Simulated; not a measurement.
`C[Se][Ga]([F])[F]` and `N#[C][Ga]([F])[F]` differ in one atom or group.

PBE0-D4/def2-TZVP geometries, multiplicity 1. Each molecule was computed in one conformer, which needn't be the lowest.

Scalar relativity is left out up to krypton.

| property | `C[Se][Ga]([F])[F]` |
| --- | --- |
| ideal-gas entropy at 298 K and 1 bar (rigid rotor, harmonic PBE0-D4/def2-TZVP) / J/(mol·K) | 398 |
| HOMO–LUMO gap (B3LYP/def2-TZVPP) / eV | 5.46 |
| HOMO energy (PBE/def2-TZVPP) / eV | -6.40 |
| size of the dipole moment (ωB97M-V/def2-TZVPP) / D | 3.24 |
| LUMO energy (PBE/def2-TZVPP) / eV | -2.44 |
| HOMO energy (PBE0/def2-TZVPP) / eV | -7.56 |

Give the same properties after the change, and the shifts. (An estimate is asked.)

Computed: 
```
                                                                                  property  `N#[C][Ga]([F])[F]`  shift
ideal-gas entropy at 298 K and 1 bar (rigid rotor, harmonic PBE0-D4/def2-TZVP) / J/(mol·K)                  329    -69
                                                     HOMO–LUMO gap (B3LYP/def2-TZVPP) / eV                 7.77   2.31
                                                         HOMO energy (PBE/def2-TZVPP) / eV                -9.22  -2.82
                                        size of the dipole moment (ωB97M-V/def2-TZVPP) / D                 0.94  -2.30
                                                         LUMO energy (PBE/def2-TZVPP) / eV                -3.34  -0.90
                                                        HOMO energy (PBE0/def2-TZVPP) / eV               -10.84  -3.28
```

With PBE0 the HOMO falls by 3.28 eV and the LUMO falls by 0.96 eV, so the gap widens by about 2.32 eV. PBE moves the HOMO by -2.82 eV and ωB97M-V by -3.49 eV. The zero-point energy changes by -79.4 kJ/mol with -9 modes. Dipoles are sizes alone; their direction can turn. Modes under 60 cm⁻¹, often nearly free rotors, make the harmonic entropy too high.

B3LYP here is the variant with VWN-RPA as its local correlation; programs differ in this.

Spin–orbit coupling is left out; it splits and shifts lone-pair levels of the heavy atoms by tenths of an eV.

Positive LUMOs are unbound, so they and the gaps depend on the basis.

Wall times of runs on species here (5 to 8 atoms): PBE0-D4/def2-TZVPP single point (2 runs), 2.4 to 4.6 s each on 2 to 4 threads; B97M-V/def2-TZVPP single point (2 runs), 5.5 to 13 s each on 2 to 4 threads; wB97M-V/def2-TZVPP single point (2 runs), 10 to 16 s each on 2 to 4 threads; PBE0-D4/def2-TZVP relaxation (2 runs), 4.9 to 43 s each on 2 to 4 threads, plus one NVIDIA H100 GPU for one of the runs; PBE0-D4/def2-TZVP vibrational analysis (2 runs), 21 s to 3 min each on 2 to 4 threads, plus one NVIDIA H100 GPU for one of the runs. They ran on AMD EPYC 7R13 or Arm Neoverse V1. The hosts and some GPUs were shared, so the times are rough. The program was a development build.
